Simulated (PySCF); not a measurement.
C$_{2}$H$_{8}$BNO$_{2}$, singlet, geometry from GFN2-xTB. Base run: B3LYP/6-31G, polarisability in PySCF.

The PySCF input:
```python
from pyscf import gto, scf, dft
from pyscf.prop import polarizability

mol = gto.M(
    atom='''
B     0.224259    0.235407    0.359054
N    -0.792239    0.132549   -0.627413
C    -1.851098    1.064868   -0.939199
H    -0.781654   -0.655412   -1.253604
H    -2.809381    0.544191   -1.017312
H    -1.662610    1.585488   -1.885400
H    -1.936848    1.810727   -0.149832
O     0.338053    1.299627    1.202625
H    -0.306125    1.990421    1.058623
O     1.166447   -0.738887    0.540121
C     1.212470   -1.921164   -0.209712
H     1.379411   -1.716245   -1.273452
H     2.047856   -2.510350    0.171294
H     0.289505   -2.501846   -0.102196
''',
    basis='6-31g',
    charge=0,
    spin=0,
    verbose=3,
)

mf = dft.RKS(mol)
mf.xc = 'b3lyp'
mf.kernel()
alpha = mf.Polarizability().polarizability()[2, 2]
print('alpha_zz =', alpha)
```

Variants of this job, named by their change:

```
change                                         alpha_zz (bohr³)  basis functions  core-seconds (rough)
---------------------------------------------  ----------------  ---------------  --------------------
base                                                      39.18               70                    10
finite field (a.u.) = 0.001; conv_tol = 1e-11             39.18               70                    10
basis = cc-pVDZ                                           43.06              124                    30
finite field (a.u.) = 0.001; conv_tol = 1e-6              39.46               70                     8
functional = pbe                                     (withheld)               70                    10
finite field (a.u.) = 0.05; conv_tol = 1e-11              39.57               70                    10
finite field (a.u.) = 2e-4; conv_tol = 1e-11              39.18               70                    10
finite field (a.u.) = 0.02; conv_tol = 1e-11              39.24               70                    10
functional = lda,vwn                                 (withheld)               70                     9
basis = 6-31G*                                            40.72              100                    20
basis = def2-SVP                                          42.20              124                    30
basis = 6-31+G*                                           48.16              124                    30
```

Problem. Some entries are withheld; supply them.

Solution. 
- functional = pbe, alpha_zz (bohr³): 40.48
- functional = lda,vwn, alpha_zz (bohr³): 40.90

Finite-field rows take the second difference of the energy in a field along z; a small field with loose convergence shows SCF noise divided by the square of the field, and a large one adds hyperpolarisability.
